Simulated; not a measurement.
Consider the redistribution: `[CH3][AlH][SnH2][SiH3]` + `B[TeH]` → `[BH2][SnH2][SiH3]` + `[CH3][AlH][TeH]`.

Gas-phase electronic energies from the program, PBE0-D4/def2-TZVP geometries. CCSD(T)/CBS adds triple-zeta CCSD(T) − MP2 to the extrapolated MP2 energy (def2 sets, frozen cores). Functionals use def2-TZVPP. B3LYP here is the variant with VWN-RPA as its local correlation; programs differ in this. Elements past krypton have def2 core potentials. For Sn, Te outer-core shells are correlated without core-valence functions, which leaves a few kJ/mol of doubt a bond. One conformer a species, not always the lowest.

(1) Is it downhill or uphill in electronic energy at CCSD(T)/CBS, and by how much? (Estimate.)

(2) What do these levels give: PBE-D4, r2SCAN-D4, B2PLYP, PBE, r2SCAN, PBE0, B3LYP, SCS-MP2/def2-TZVPP, CCSD/def2-TZVPP, MP2/def2-QZVPP, SCS-MP2/def2-QZVPP, MP2/CBS(def2)? (An estimate is asked.)

Largest T1 diagnostic among the species: 0.015.

Answers

(1) The program gave: Uphill: ΔE = +2.2 kcal/mol.

(2) The calculation gave: PBE-D4 4.6, r2SCAN-D4 2.9, B2PLYP 2.3, PBE 4.5, r2SCAN 2.9, PBE0 3.0, B3LYP 2.6, SCS-MP2/def2-TZVPP 1.4, CCSD/def2-TZVPP 1.6, MP2/def2-QZVPP 1.8, SCS-MP2/def2-QZVPP 1.2, MP2/CBS(def2) 1.7 kcal/mol.

In def2-TZVPP, CCSD(T) changes the Hartree–Fock value by +4.3 kcal/mol (the triples alone add +0.9 kcal/mol) and MP2 changes it by +3.8 kcal/mol. From PBE to PBE0 (25 % exact exchange), in def2-TZVPP and without D4, ΔE moves by −1.5 kcal/mol.

Wall times of runs on species here (5 to 13 atoms): PBE-D4/def2-TZVPP single point (4 runs), 1.2 to 3.4 s each on 2 to 4 threads; r2SCAN-D4/def2-TZVPP single point (4 runs), 2.1 to 6.5 s each on 2 to 4 threads; CCSD(T)/def2-TZVPP single point (4 runs), 10 s to 5.9 min each on 2 to 4 threads; CCSD(T)/def2-QZVPP single point, 7.5 min on 2 threads. They ran on Arm Neoverse V1 or Arm Neoverse V2. The hosts were shared with other jobs. The program was a development build.
